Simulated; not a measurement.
Reactions of `[CH3][Zn][CH2]S`.

Computed with an electronic-structure code on PBE0-D4/def2-TZVP structures; ΔE is electronic, products minus reactants. CCSD(T)/CBS is the MP2 limit (def2-TZVPP, def2-QZVPP) plus CCSD(T) − MP2 in def2-TZVPP, frozen cores. This one scheme is used for every species, atoms too. Functionals use def2-TZVPP. B3LYP here is the variant with VWN-RPA as its local correlation; programs differ in this. Open shells (•) are unrestricted, without spin–orbit coupling. Spin–orbit coupling would lower the free atoms: a little for C, S. For Br, Ge outer-core shells are correlated without core-valence functions, so the limit isn't a true one: a few kJ/mol of doubt a bond, and 10 to 20 or more in all where bonds break to atoms. Scalar relativity is left out up to krypton. One conformer a species, not always the lowest. Close contacts that the SMILES don't draw, and that count in the energies: Cl···Zn 2.90 Å in `[CH3][Zn][S][Si](Cl)(Cl)Cl`.

```json
{"reaction": "`[CH3][Zn][CH2]S` + HBr → `[CH3][Zn][Br]` + CH₃SH", "B3LYP-D4 (eV)": "-1.87", "ωB97M-V (eV)": "-1.87", "PBE-D4 (eV)": "-1.75", "CCSD(T)/CBS(def2) (eV)": "-1.89"}
{"reaction": "`[CH3][Zn][CH2]S` + `[NH2][AlH2]` → `[AlH2][NH]CS` + `[CH3][ZnH]`", "B3LYP-D4 (eV)": "0.47", "ωB97M-V (eV)": "0.52", "PBE-D4 (eV)": "0.49", "CCSD(T)/CBS(def2) (eV)": "0.61"}
{"reaction": "`[CH3][Zn][CH2]S` + `CB(N)O` → `COB(C)N` + `S[CH2][ZnH]`", "B3LYP-D4 (eV)": "0.80", "ωB97M-V (eV)": "0.85", "PBE-D4 (eV)": "0.86", "CCSD(T)/CBS(def2) (eV)": "0.93"}
{"reaction": "`[CH3][Zn][CH2]S` + `BNCC` → `BN(C)CC` + `S[CH2][ZnH]`", "B3LYP-D4 (eV)": "0.58", "ωB97M-V (eV)": "0.59", "PBE-D4 (eV)": "0.60", "CCSD(T)/CBS(def2) (eV)": "0.63"}
{"reaction": "`[CH3][Zn][CH2]S` + `S[Si](Cl)(Cl)Cl` → `[CH3][Zn][S][Si](Cl)(Cl)Cl` + CH₃SH", "B3LYP-D4 (eV)": "-1.50", "ωB97M-V (eV)": "-1.53", "PBE-D4 (eV)": "-1.45", "CCSD(T)/CBS(def2) (eV)": "-1.56"}
{"reaction": "`[CH3][Zn][CH2]S` + H–F → `[F][Zn][CH2]S` + CH₄", "B3LYP-D4 (eV)": "-1.13", "ωB97M-V (eV)": "-1.06", "PBE-D4 (eV)": "-1.04", "CCSD(T)/CBS(def2) (eV)": "-1.05"}
{"reaction": "`[CH3][Zn][CH2]S` + `F[Si](F)(F)S` → `[CH3][Zn][S][Si](F)(F)F` + CH₃SH", "B3LYP-D4 (eV)": "-1.50", "ωB97M-V (eV)": "-1.51", "PBE-D4 (eV)": "-1.44", "CCSD(T)/CBS(def2) (eV)": "-1.51"}
{"reaction": "`[CH3][Zn][CH2]S` → 2 C• + 6 H• + S• + Zn (atom)", "B3LYP-D4 (eV)": "32.93", "ωB97M-V (eV)": "33.28", "PBE-D4 (eV)": "33.66", "CCSD(T)/CBS(def2) (eV)": "33.13"}
{"reaction": "`[CH3][Zn][CH2]S` + `[F][ZnH]` → `[F][Zn][CH2]S` + `[CH3][ZnH]`", "B3LYP-D4 (eV)": "0.06", "ωB97M-V (eV)": "0.07", "PBE-D4 (eV)": "0.06", "CCSD(T)/CBS(def2) (eV)": "0.08"}
{"reaction": "`[CH3][Zn][CH2]S` + `[CH3][GeH3]` → `[CH3][Zn][CH2][CH2][GeH3]` + H₂S", "B3LYP-D4 (eV)": "0.09", "ωB97M-V (eV)": "0.07", "PBE-D4 (eV)": "0.09", "CCSD(T)/CBS(def2) (eV)": "0.05"}
```

Largest T1 diagnostic: 0.018, for `[F][ZnH]`.

Wall times of runs on species here (2 to 15 atoms): PBE-D4/def2-TZVPP single point (23 runs), 0.2 to 12 s each on 2 to 4 threads, plus one NVIDIA H100 GPU for 3 of the runs; B97M-V/def2-TZVPP single point (21 runs), 0.45 to 23 s each on 2 to 4 threads, plus one NVIDIA H100 GPU for 3 of the runs; MP2/def2-QZVPP single point (7 runs), 14 to 73 s each on 2 to 4 threads, plus one NVIDIA H100 GPU for one of the runs; PBE0-D4/def2-TZVP vibrational analysis (21 runs), 1.2 s to 17 min each on 2 to 4 threads, plus one NVIDIA H100 GPU for 3 of the runs. They ran on various AMD EPYC, Arm Neoverse and Intel Xeon processors (where recorded). Some hosts and some GPUs were shared with other jobs. The program was a development build.
